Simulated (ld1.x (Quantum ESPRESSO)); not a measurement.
**Pseudopotential generation for krypton: TM, LDA (PZ), scalar-relativistic.**

The input file (ld1.x (Quantum ESPRESSO) 7.5):

```
&input
   title='Kr', zed=36., rel=1, dft='PZ', iswitch=3,
   config='[Ar] 3d10 4s2 4p6',
   nld=3, rlderiv=0.95, eminld=-21.0, emaxld=5.0, deld=0.1
 /
 &inputp
   pseudotype=2, tm=.true., lloc=0,
   nlcc=.true.,
   file_pseudopw='Kr.UPF', file_wfcaegen='ae.wfc', file_wfcncgen='nc.wfc', file_beta='beta', file_chi='chi'
 /
3
3P  2  1   6.00   0.00  0.60  0.60  0.0
3D  3  2  10.00   0.00  0.85  0.85  0.0
3S  1  0   2.00   0.00  0.45  0.45  0.0
 &test
   configts(1)='3s2 3p6 3d10 4s2 4p6'
 /
```

Command:

```bash
ld1.x < Kr.in > Kr.out
```

Output (shortened: banner, matrices, multipoles, cross overlaps and the repeated all-electron block are left out):

```
Program LD1 v.7.5
     --------------------------- All-electron run ----------------------------

     Kr
     scalar relativistic calculation

     atomic number is 36.00
     dft =PZ   lsd =0 sic =0 latt =0  beta=0.20 tr2=1.0E-14
     Exchange-correlation= PZ
                           (   1   1   0   0   0   0   0)
     mesh =1217 r(mesh) = 101.13751 a.u. xmin = -7.00 dx = 0.01250
     1 Ry =  13.60569312 eV, c = 137.03599908

     n l     nl                  e(Ry)          e(Ha)          e(eV)
     1 0     1S 1( 2.00)     -1038.9570      -519.4785    -14135.7296
     2 0     2S 1( 2.00)      -136.8446       -68.4223     -1861.8657
     2 1     2P 1( 6.00)      -121.1085       -60.5542     -1647.7647
     3 0     3S 1( 2.00)       -19.3353        -9.6676      -263.0696
     3 1     3P 1( 6.00)       -14.3258        -7.1629      -194.9125
     3 2     3D 1(10.00)        -6.0056        -3.0028       -81.7109
     4 0     4S 1( 2.00)        -1.7070        -0.8535       -23.2247
     4 1     4P 1( 6.00)        -0.6904        -0.3452        -9.3937

     final scf error:  7.4E-15 reached in  31 iterations

     Etot =   -5573.681959 Ry,   -2786.840979 Ha,  -75833.806297 eV

     Ekin =    5699.296934 Ry,    2849.648467 Ha,   77542.885096 eV
     Encl =  -13450.625193 Ry,   -6725.312597 Ha, -183005.078695 eV
     Eh   =    2363.642176 Ry,    1181.821088 Ha,   32158.990100 eV
     Exc  =    -185.995875 Ry,     -92.997938 Ha,   -2530.602799 eV

     normalization and overlap integrals

     s(1S/1S) =  1.000000  <r> =   0.0415  <r2> =    0.0023  r(max) =   0.0271
     s(2S/2S) =  1.000000  <r> =   0.1838  <r2> =    0.0398  r(max) =   0.1540
     s(2P/2P) =  1.000000  <r> =   0.1602  <r2> =    0.0314  r(max) =   0.1229
     s(3S/3S) =  1.000000  <r> =   0.5314  <r2> =    0.3248  r(max) =   0.4684
     s(3P/3P) =  1.000000  <r> =   0.5414  <r2> =    0.3432  r(max) =   0.4625
     s(3D/3D) =  1.000000  <r> =   0.5563  <r2> =    0.3817  r(max) =   0.4082
     s(4S/4S) =  1.000000  <r> =   1.5682  <r2> =    2.8240  r(max) =   1.3384
     s(4P/4P) =  1.000000  <r> =   1.9446  <r2> =    4.4604  r(max) =   1.5550

     ------------------------ End of All-electron run ------------------------

     --------------------- Generating NC pseudopotential ---------------------

      Generating local pot.: lloc=0, matching radius rcloc =   0.4500

      Computing core charge for nlcc:

       r > 0.24 : true rho core
       r < 0.24 : rho core = a sin(br)/r    a= 161.59  b=  10.85

      Integrated core pseudo-charge :  12.99

      Wfc   3P  rcut= 0.601  Using Troullier-Martins method

      Wfc   3D  rcut= 0.853  Using Troullier-Martins method

     ------------------- End of pseudopotential generation -------------------

     Computing logarithmic derivative in   0.94909
     Computing logarithmic derivative in   0.94909
     Computing the partial wave expansion
       no projector for channel:   0
     R is outside the sphere for l=    1 j= 0.00
     R is outside the sphere for l=    2 j= 0.00

     ---------------------- Testing the pseudopotential ----------------------

     Kr
     scalar relativistic calculation

     atomic number is 36.00   valence charge is 26.00
     dft =PZ   lsd =0 sic =0 latt =0  beta=0.20 tr2=1.0E-14
     mesh =1217 r(mesh) = 101.13751 xmin = -7.00 dx = 0.01250

     n l     nl             e AE (Ry)        e PS (Ry)    De AE-PS (Ry)
     1 0     3S   1( 2.00)      -19.33526      -19.33645        0.00119
     2 1     3P   1( 6.00)      -14.32580      -14.32645        0.00065
     3 2     3D   1(10.00)       -6.00564       -6.00572        0.00008
     2 0     4S   1( 2.00)       -1.70698       -1.73101        0.02403  !
     3 1     4P   1( 6.00)       -0.69043       -0.69499        0.00457

     eps = 5.9E-15  iter = 19

     Etot =   -5573.681959 Ry,   -2786.840979 Ha,  -75833.806297 eV
     Etotps =  -954.221941 Ry,    -477.110971 Ha,  -12982.850907 eV

     Ekin =     552.667862 Ry,     276.333931 Ha,    7519.429336 eV
     Encl =   -1915.304791 Ry,    -957.652395 Ha,  -26059.049219 eV
     Ehrt =     744.168785 Ry,     372.084392 Ha,   10124.932120 eV
     Ecxc =    -109.408156 Ry,     -54.704078 Ha,   -1488.573790 eV
     (Ecc =     -34.810488 Ry,     -17.405244 Ha,    -473.620811 eV)
     Epseu=    -226.345643 Ry,    -113.172821 Ha,   -3079.589353 eV

     ---------------------- End of pseudopotential test ----------------------
```

A Bessel basis up to 400 Ry misses an occupied level by 0.03 Ry, so cutoffs and ghosts were not judged. The potential misses its own reference levels by up to 0.3 eV. ld1.x takes every shell without a wave as core, so the model core holds the 4p, 4s electrons as well and exchange and correlation see them twice. This cancels in the reference configuration, but the file is broken for other ones, and its errors say nothing about a proper core correction.

Generation and configuration tests took about 2.1 s on one core of a shared server CPU.
